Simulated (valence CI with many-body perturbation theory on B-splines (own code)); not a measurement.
Hyperfine factors and g values of Mc⁷⁵⁺

Level of theory: valence CI with perturbative core correlation (CI+MBPT): four valence electrons over a frozen Dirac-Fock core [Kr], a basis of 7 s, 7 p, 8 d, 6 f, 4 g, 1 h functions for each j, with the one-electron correlation potential Σ1, the two-electron term Σ2, the three-electron term Σ3, Breit, model QED; selected CI, second order for the rest, scaled by the run's own slope (own B-spline code, finite nucleus).

The last digits are not significant, and no measured levels were compared; by estimate large intervals hold to a few tenths of a per cent, small ones and those within an open d or f shell to about a per cent. Excitations out of the core, of the other parity, are not computed and may begin above about 264 eV (a cautious bound); beyond it only levels of the ground parity were kept, without lifetimes. The start configuration was taken from a lighter ion of the sequence.

A/g_I is the dipole constant over the nuclear g factor μ/I (μ in nuclear magnetons, uniformly magnetised nucleus), B/Q the quadrupole constant per barn. Both hold the static response of the core; the bare values leave it out. Large factors of s and p1/2 electrons are usually good to 5 to 10 %; those of open d and f shells near neutrality can be off by tens of per cent, and small factors of p3/2, d and f electrons come from cancelling terms and can be off by a factor of two or in sign, in half-filled shells by more. B is blank for J = 1/2, where it vanishes, and for nearly pure S terms. Energies count from the lowest level. Levels with J = 0 are left out.

Levels are named by their leading jj configuration (3d3/2^4 stands for four electrons in 3d with j = 3/2), which in mixed levels can hold well under half, so a name can repeat and another be missing. Letters in brackets count levels of one name in rising energy.

```csv
Level,E (Ry),g,A/g_I (MHz),A/g_I bare,B/Q (MHz/b),B/Q bare
(4d3/2^3 4d5/2) J=1,12.799,1.488,-30000,-23100,25000,23400
(4d3/2^3 4d5/2) J=4,13.458,1.041,98600,101000,-14200,-16600
(4d3/2^3 4d5/2) J=2,13.690,1.157,65000,68900,139000,134000
(4d3/2^3 4d5/2) J=3,13.833,1.077,88800,92000,106000,101000
(4d3/2^2 4d5/2^2) J=2 [a],26.018,1.362,2490,7840,53600,51600
(4d3/2^2 4d5/2^2) J=4 [a],26.258,1.121,76000,79600,-61400,-60900
(4d3/2^2 4d5/2^2) J=3 [a],26.351,1.194,53800,57900,20800,19700
(4d3/2^2 4d5/2^2) J=5,26.533,1.078,86600,89700,83400,79300
(4d3/2^2 4d5/2^2) J=6,26.713,1.056,94000,96900,109000,104000
(4d3/2^2 4d5/2^2) J=1,26.855,1.002,112000,115000,23700,22500
(4d3/2^2 4d5/2^2) J=3 [b],26.936,1.023,105000,108000,12900,12300
(4d3/2^2 4d5/2^2) J=4 [b],27.039,1.028,101000,104000,-8260,-6830
(4d3/2^2 4d5/2^2) J=2 [b],27.126,1.055,93800,96700,66400,63900
(4d3/2^2 4d5/2^2) J=2 [c],27.792,0.939,129000,131000,-21300,-21000
(4d3/2^2 4d5/2^2) J=4 [c],28.059,1.159,64600,68500,164000,157000
(4d3/2^2 4d5/2^2) J=2 [d],28.812,1.063,93400,96500,-90800,-86800
```

Run time: the calculation behind this took 38 s of wall time on one thread of Intel Xeon at 2.3 GHz. The host was shared, so the time is rough.
